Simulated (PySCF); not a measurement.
A PySCF script (with the pyscf-properties extension) for the NMR shieldings of `C1=CC1[C@@H]1C[Se][CH2][GeH2]1`, C6H10GeSe, on a GFN2-xTB geometry:

```python
import basis_set_exchange as bse
import numpy as np
from pyscf import gto, dft
from pyscf.prop import nmr

atoms = """
C    -2.809976   -0.141568    0.100336
C    -2.384717    0.231997    1.270515
C    -1.352133   -0.368635    0.366473
C    -0.302942    0.497434   -0.301441
C     0.182140   -0.137305   -1.596255
Se    1.389863   -1.649950   -1.232945
C     2.522337   -0.607937   -0.010952
Ge    1.305004    0.687692    0.878084
H    -3.592172   -0.240097   -0.611665
H    -2.564209    0.662819    2.225131
H    -1.003021   -1.383444    0.558445
H    -0.741285    1.472976   -0.535404
H    -0.641914   -0.534284   -2.192479
H     0.748518    0.575853   -2.201944
H     2.991483   -1.308702    0.677150
H     3.301640   -0.119581   -0.597486
H     1.919785    2.066925    0.889772
H     1.022841    0.302125    2.303009
"""
names = dict.fromkeys(["C", "Se", "Ge", "H"], "pcSseg-1")
basis = {el: gto.basis.parse(bse.get_basis(n, elements=[el], fmt="nwchem")) for el, n in names.items()}
mol = gto.M(atom=atoms, basis=basis, charge=0, verbose=0)
mf = dft.RKS(mol, xc="PBE0")
mf.grids.level = 2
mf.grids.alignment = dft.numint.BLKSIZE   # the property module wants whole blocks of grid points
mf.conv_tol = 1e-9
mf.kernel()

calc = nmr.RKS(mf)   # GIAO
C = mf.mo_coeff
Co = C[:, mf.mo_occ > 0]
resp = mf.gen_response(singlet=True, hermi=2)
def vind(x):   # induced exchange potential for any number of trial vectors
    d = np.einsum("pi,xij,qj->xpq", C, 2 * x.reshape(-1, C.shape[1], Co.shape[1]), Co, optimize=True)
    return np.einsum("xpq,pi,qj->xij", resp(d - d.transpose(0, 2, 1)), C, Co, optimize=True).ravel()
mo1, _ = nmr.rhf.solve_mo1(calc, with_cphf=vind)
sigma = calc.kernel(mo1)
for i, s in enumerate(sigma):   # ppm
    w = np.linalg.eigvalsh((s + s.T) / 2)
    print("%2d %-2s iso %8.1f  s11 %8.1f  s22 %8.1f  s33 %8.1f" % (i, mol.atom_pure_symbol(i), w.mean(), *w))
```

Problem. What does it print?

Solution. 
```
 0 C  iso     58.8  s11    -81.5  s22     76.3  s33    181.7
 1 C  iso     60.7  s11    -80.8  s22     81.2  s33    181.9
 2 C  iso    164.8  s11    116.6  s22    140.6  s33    237.3
 3 C  iso    140.0  s11    122.1  s22    132.2  s33    165.7
 4 C  iso    143.0  s11    109.7  s22    155.5  s33    163.8
 5 Se iso   1531.7  s11   1051.3  s22   1429.2  s33   2114.6
 6 C  iso    175.4  s11    149.9  s22    179.2  s33    197.1
 7 Ge iso   1411.1  s11   1197.8  s22   1451.7  s33   1583.8
 8 H  iso     24.0  s11     21.4  s22     24.9  s33     25.8
 9 H  iso     24.3  s11     21.6  s22     25.2  s33     26.1
10 H  iso     29.4  s11     21.5  s22     30.9  s33     35.7
11 H  iso     30.6  s11     27.2  s22     28.1  s33     36.6
12 H  iso     28.9  s11     22.4  s22     26.9  s33     37.5
13 H  iso     28.7  s11     21.5  s22     27.3  s33     37.4
14 H  iso     29.8  s11     23.2  s22     26.7  s33     39.4
15 H  iso     29.5  s11     21.2  s22     27.1  s33     40.3
16 H  iso     27.2  s11     20.1  s22     21.4  s33     40.0
17 H  iso     27.3  s11     20.4  s22     22.3  s33     39.3
```

These numbers come from an equivalent density-fitted implementation of the same equations, which agrees with the script to about 0.01 ppm for H and up to a few tenths of a ppm for heavy atoms, so last digits may differ.

Relativistic effects, spin–orbit coupling among them, are left out; they matter for Ge, Se and for the light atoms bonded to it.

Size and cost of the density-fitted run: 234 basis functions, 2.8 min wall time on 1 thread of an Intel Xeon, shared host; peak memory 1.1 GiB.
